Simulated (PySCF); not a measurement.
**Electric field gradients and quadrupole coupling constants**

C4H12OSi2.
Cartesian coordinates in Å at the GFN2-xTB level; atoms count from 1:
```xyz
19
C4H12OSi2 angstrom
C      2.882    0.080   -0.300
C      1.832    0.122    0.801
Si     0.204   -0.673    0.256
C     -0.737    0.250   -1.126
C     -2.234    0.144   -0.798
Si    -2.406    0.039    1.099
O     -0.909   -0.518    1.456
H      2.541    0.623   -1.178
H      3.079   -0.948   -0.597
H      3.819    0.523    0.033
H      1.672    1.157    1.108
H      2.213   -0.404    1.676
H      0.333   -2.111   -0.003
H     -0.445    1.303   -1.123
H     -0.535   -0.123   -2.130
H     -2.791    0.963   -1.253
H     -2.628   -0.775   -1.236
H     -2.551    1.333    1.758
H     -3.349   -0.976    1.551
```

Field gradients from the PBE0/pcSseg-1 density (PySCF, non-relativistic), principal values in atomic units, ordered |Vxx| ≤ |Vyy| ≤ |Vzz|:

```tsv
atom	Vxx	Vyy	Vzz
O7	-0.3131	-0.5911	0.9043
```

Find the asymmetry η = (Vxx − Vyy)/Vzz and the couplings χ = eQV/h (234.96 MHz × Q in barn × V in au), with Q(17O) = −0.0256 b.

```tsv
atom	environment	nucleus	η	χzz (MHz)	χxx (MHz)	χyy (MHz)
O7	siloxane oxygen	17O	0.31	-5.44	1.88	3.56
```

The tensor is traceless: Vxx + Vyy + Vzz = 0.

What is Vzz at O7 in SI units (1 au = 9.71736 × 10²¹ V/m²)?

0.9043 au = 8.787 × 10²¹ V/m².

Were the hydrogens deuterons (Q(2H) = 0.00286 b), χzz would run from 107 kHz (H13) to 213 kHz (H15 and H16).

The structure is a single GFN2-xTB conformer in the gas phase; no vibrational or solvent corrections. GFN2-xTB bond lengths can be off by several hundredths of an ångström, more for odd bonds, and the gradients follow them. With a basis this small, the couplings can be 20 % off.

Run time: the PBE0/pcSseg-1 NMR shielding run behind this (19 atoms in its input) needed 70 s on one thread of Arm Neoverse N1, with a peak memory of 0.86 GiB. The host was shared with other jobs, which can slow a run.
